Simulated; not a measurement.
Results of a calculation; reference values are marked as such.
Species: Md. Configuration: [Rn] 5f(5/2: 6, 7/2: 7) 6d(3/2: 1, 5/2: 0) 7s1 (not the ground configuration). Code: a radial shooting solver on a logarithmic mesh with Libxc functionals. Model: Dirac Kohn-Sham, BLYP, spin-unpolarised, spherical densities, finite nucleus; Fermi nuclear charge, rms radius 5.89 fm (estimated from 0.836 A^(1/3) + 0.57 fm).

X-ray form factor f0, the Fourier transform of the density (f0(0) = 101):

| sin(theta)/lambda (1/angstrom) | f0 (electrons) |
|---|---|
| 0.05 | 99.446 |
| 0.1 | 95.887 |
| 0.15 | 91.447 |
| 0.2 | 86.616 |
| 0.25 | 81.695 |
| 0.3 | 76.910 |
| 0.4 | 68.280 |
| 0.5 | 61.126 |
| 0.6 | 55.260 |
| 0.8 | 46.278 |
| 1 | 39.699 |
| 1.25 | 33.453 |
| 1.5 | 28.432 |
| 2 | 20.772 |

Run time: the run behind this took 0.27 s on one thread (processor not recorded).
